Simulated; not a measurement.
Values are calculated unless marked as measured or tabulated.
Cn, configuration [Rn] 5f14 6d10 7s2 (a chosen configuration; the ground configuration is not known). Level of theory: Dirac Kohn-Sham, BLYP, spin-unpolarised, spherical densities, finite nucleus; Fermi nuclear charge, rms radius 6.07 fm (estimated from 0.836 A^(1/3) + 0.57 fm) (a radial shooting solver on a logarithmic mesh with Libxc functionals).

Normalised radial functions P(r) = r R(r) (large component), r in bohr:

r           7p1/2
0.000616   0.0080
0.001004   0.0115
0.001622   0.0164
0.002642   0.0237
0.00427    0.0341
0.006956   0.0483
0.01124    0.0624
0.01831    0.0638
0.02983    0.0264
0.04821   -0.0535
0.07853   -0.0819
0.1269     0.0556
0.2068     0.0901
0.3341    -0.1534
0.5443     0.0322
0.8797     0.2474
1.433     -0.2192
2.316     -0.5825
3.773     -0.4799
6.097     -0.2064
9.932     -0.0395

7p1/2 (empty): eigenvalue -2.701 eV, 5 radial nodes at r = 0.0356, 0.109, 0.249, 0.525, 1.19 bohr, <r> = 3.38 bohr, 90 % of the charge inside 5.27 bohr.

Time and hardware: the run behind this took 0.21 s of wall time on one thread of Arm Neoverse V2. The host was shared with other jobs.
